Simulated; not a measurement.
Reactions of CH$_{8}$O$_{3}$Si$_{2}$ (`CO[SiH](O)O[SiH3]`).

Isolated molecules relaxed with PBE0-D4/def2-TZVP; ΔE leaves out vibrations. CCSD(T)/CBS adds triple-zeta CCSD(T) − MP2 to the extrapolated MP2 energy (def2 sets, frozen cores). This one scheme is used for every species. Functionals use def2-TZVPP. def2 core potentials past Kr. For Br, In, Se outer-core shells are correlated without core-valence functions, which leaves a few kJ/mol of doubt a bond. Scalar relativity is left out up to krypton. Each species was taken in one conformer, which may not be the lowest.

| reaction | PBE0-D4 (kJ/mol) | CCSD/CBS(def2) (kJ/mol) | HF/CBS(def2) (kJ/mol) |
| --- | --- | --- | --- |
| `CO[SiH](O)O[SiH3]` + `[CH3][AlH][Cl]` → `[SiH3][CH2][AlH][Cl]` + `CO[SiH](O)O` | 85 | 97 | 119 |
| `CO[SiH](O)O[SiH3]` + `[CH3][Al]([OH])[F]` → `CO[SiH](C)O` + `[OH][Al]([F])[O][SiH3]` | -13 | -15 | -15 |
| `CO[SiH](O)O[SiH3]` + `[OH][AlH][SiH3]` → `[SiH3][O][AlH][SiH3]` + `CO[SiH](O)O` | -5 | -4 | -7 |
| `CO[SiH](O)O[SiH3]` + `[NH2][AlH][OH]` → `[OH][AlH][NH][SiH3]` + `CO[SiH](O)O` | 46 | 53 | 64 |
| `CO[SiH](O)O[SiH3]` + `Cc1ccccc1O` → `CO[SiH](O)O[SiH2]O` + `Cc1ccccc1` | -162 | -180 | -179 |
| `CO[SiH](O)O[SiH3]` + `[SiH3]C[SeH]` → `[SiH3]C[Se][SiH3]` + `CO[SiH](O)O` | 34 | 48 | 72 |
| `CO[SiH](O)O[SiH3]` + `[Br][In]([Br])[Br]` → `CO[SiH](Br)O[SiH3]` + `[OH][In]([Br])[Br]` | 113 | 116 | 142 |
| `CO[SiH](O)O[SiH3]` + `C[SiH](O)O[SiH2]O` → `CO[SiH](O)O[SiH2]O` + `C[SiH](O)O[SiH3]` | -3 | -3 | -1 |
| `CO[SiH](O)O[SiH3]` + `O[SiH2]OCF` → `CO[SiH2]O[SiH3]` + `O[SiH2]OC(O)F` | 127 | 141 | 141 |
| `CO[SiH](O)O[SiH3]` + `NBO` → `NBO[SiH3]` + `CO[SiH](O)O` | 15 | 15 | 17 |

Problem. Give the CCSD(T)/CBS values in the same order. (An estimate is asked.)

Solution. Computed: 94, -14, -4, 51, -178, 44, 111, -3, 139, 15 kJ/mol.

Largest T1 diagnostic: 0.014, for `[OH][AlH][SiH3]`.

Wall-clock times of runs on species here (4 to 16 atoms): PBE0-D4/def2-TZVPP single point (26 runs), 1.8 to 13 s each on 2 to 4 threads, plus one NVIDIA H100 GPU for 8 of the runs; PBE0-D4/def2-TZVP vibrational analysis (16 runs), 58 s to 5.2 min each on 2 to 4 threads, plus one NVIDIA H100 GPU for 2 of the runs. They ran on various AMD EPYC, Arm Neoverse and Intel Xeon processors (where recorded). Some hosts and some GPUs were shared, and the program was a development build.
